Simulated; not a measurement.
Gas-phase electronic energies from the program, PBE0-D4/def2-TZVP geometries. CCSD(T)/CBS adds triple-zeta CCSD(T) − MP2 to the extrapolated MP2 energy (def2 sets, frozen cores). This one scheme is used for every species. Functionals use def2-TZVPP. One conformer a species, not always the lowest.

Reaction (redistribution): `C#[C][AlH][CH2]C` + `BO` → `C[CH2][AlH2]` + `C#CBO`

(1) Is it downhill or uphill in electronic energy at CCSD(T)/CBS, and by how much? (Estimate.)

(2) What do these levels give: r2SCAN-D4, PBE, PBE0, SCS-MP2/def2-TZVPP, HF/def2-QZVPP, MP2/CBS(def2)? (An estimate is asked.)

Largest T1 diagnostic among the species: 0.015.

Results:

(1) The program gave: Uphill: ΔE = +19.7 kJ/mol.

(2) The program gave: r2SCAN-D4 13.9, PBE 7.9, PBE0 10.6, SCS-MP2/def2-TZVPP 21.8, HF/def2-QZVPP 18.4, MP2/CBS(def2) 21.6 kJ/mol.

Wall times of runs on species here: PBE0-D4/def2-TZVP vibrational analysis (3 runs), 13 to 58 s each. They ran on 2 threads of Arm Neoverse V2 (where recorded). Some shared hosts; development build.
